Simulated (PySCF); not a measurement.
PySCF was given this input:
```python
from pyscf import gto, scf, mp

mol = gto.Mole()
mol.atom = '''
    O     1.437599   -0.318940    1.171135
    S     0.923575   -0.035914   -0.150496
    O     1.201674    1.288408   -0.660270
    O     1.035101   -1.112348   -1.109604
    C    -0.928928    0.036122    0.151369
    F    -1.262751    0.991986    1.033294
    F    -1.409248   -1.119420    0.638116
    F    -1.616738    0.294203   -0.972561
'''
mol.basis = '6-31g**'
mol.charge = -1
mol.spin = 0
mol.verbose = 4
mol.build()

mf = scf.RHF(mol)
mf.kernel()

pt = mp.MP2(mf)
pt.kernel()
print('E(MP2) = %.10f' % pt.e_tot)
```

What is the computed total energy (MP2/6-31G** run with PySCF)?

-959.5936 Eh

What number of basis functions does MP2/6-31G** give?

116

What SCF-reference Mulliken (on the basis functions themselves) charges in atom order does MP2/6-31G** give?

O1 -0.76, S2 1.64, O3 -0.76, O4 -0.76, C5 0.93, F6 -0.43, F7 -0.43, F8 -0.43

Give the SCF-reference HOMO energy at the level MP2/6-31G**.

-6.98 eV

Predict the SCF-reference HOMO-LUMO gap from MP2/6-31G**.

19.37 eV. The LUMO of this anion is unbound, and its energy is set by the basis, which has no diffuse functions, so the gap is no physical excitation or electron-attachment energy.
